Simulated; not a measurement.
Reactions of C2H8GeO2S (`C[O][GeH]([SH])[O]C`).

Isolated molecules relaxed with PBE0-D4/def2-TZVP; ΔE leaves out vibrations. CCSD(T)/CBS is the MP2 limit (def2-TZVPP, def2-QZVPP) plus CCSD(T) − MP2 in def2-TZVPP, frozen cores. This one scheme is used for every species. Functionals use def2-TZVPP. B3LYP here is the variant with VWN-RPA as its local correlation; programs differ in this. For Ge outer-core shells are correlated without core-valence functions, which leaves a few kJ/mol of doubt a bond. Scalar relativity is left out up to krypton. One conformer a species, not always the lowest.

```json
{"reaction": "`C[O][GeH]([SH])[O]C` → `C[O][GeH2][SH]` + `C=O`", "B3LYP-D4 (kcal/mol)": "33.7", "CCSD(T)/CBS(def2) (kcal/mol)": "36.0"}
{"reaction": "`C[O][GeH]([SH])[O]C` + H–F → `C[O][GeH]([F])[SH]` + CH₃OH", "B3LYP-D4 (kcal/mol)": "-7.5", "CCSD(T)/CBS(def2) (kcal/mol)": "-5.5"}
{"reaction": "`C[O][GeH]([SH])[O]C` + H₂O → `C[O][GeH]([OH])[O]C` + H₂S", "B3LYP-D4 (kcal/mol)": "2.2", "CCSD(T)/CBS(def2) (kcal/mol)": "2.5"}
{"reaction": "`C[O][GeH]([SH])[O]C` + `CCO` → `CC[O][GeH]([O]C)[O]C` + H₂S", "B3LYP-D4 (kcal/mol)": "2.2", "CCSD(T)/CBS(def2) (kcal/mol)": "1.8"}
{"reaction": "`C[O][GeH]([SH])[O]C` + CH₄ → `C[O][GeH]([CH3])[SH]` + CH₃OH", "B3LYP-D4 (kcal/mol)": "13.2", "CCSD(T)/CBS(def2) (kcal/mol)": "12.0"}
{"reaction": "`C[O][GeH]([SH])[O]C` + `CC(C)N` → `C[O][GeH]([NH]C(C)C)[O]C` + H₂S", "B3LYP-D4 (kcal/mol)": "10.3", "CCSD(T)/CBS(def2) (kcal/mol)": "9.6"}
{"reaction": "`C[O][GeH]([SH])[O]C` + H₂ → `C[O][GeH2][SH]` + CH₃OH", "B3LYP-D4 (kcal/mol)": "5.8", "CCSD(T)/CBS(def2) (kcal/mol)": "6.1"}
{"reaction": "`C[O][GeH]([SH])[O]C` + `F[SiH2]S[SiH3]` → `C[O][GeH2][SH]` + `CO[SiH2]S[SiH2]F`", "B3LYP-D4 (kcal/mol)": "-13.7", "CCSD(T)/CBS(def2) (kcal/mol)": "-12.8"}
{"reaction": "`C[O][GeH]([SH])[O]C` + H–F → `C[O][GeH]([F])[O]C` + H₂S", "B3LYP-D4 (kcal/mol)": "-5.8", "CCSD(T)/CBS(def2) (kcal/mol)": "-4.4"}
{"reaction": "`C[O][GeH]([SH])[O]C` + HCl → `C[O][GeH]([SH])[Cl]` + CH₃OH", "B3LYP-D4 (kcal/mol)": "-9.7", "CCSD(T)/CBS(def2) (kcal/mol)": "-8.8"}
```

Largest T1 diagnostic: 0.015, for `C=O`.

Wall-clock times of runs on species here (2 to 24 atoms): PBE0-D4/def2-TZVPP single point (21 runs), 0.05 to 7.5 s each on 2 to 6 threads, plus one NVIDIA H100 GPU for 7 of the runs; PBE0-D4/def2-TZVP vibrational analysis (11 runs), 0.15 s to 8.5 min each on 2 to 4 threads; MP2/def2-QZVPP single point (12 runs), 3.1 to 20 s each on 2 to 6 threads, plus one NVIDIA H100 GPU for 10 of the runs; PBE0-D4/def2-TZVP relaxation (21 runs), 0.15 s to 2 min each on 2 to 6 threads, plus one NVIDIA H100 GPU for 10 of the runs. They ran on AMD EPYC 7R13 or Arm Neoverse V2 (where recorded). Some hosts and some GPUs were shared with other jobs. The program was a development build.
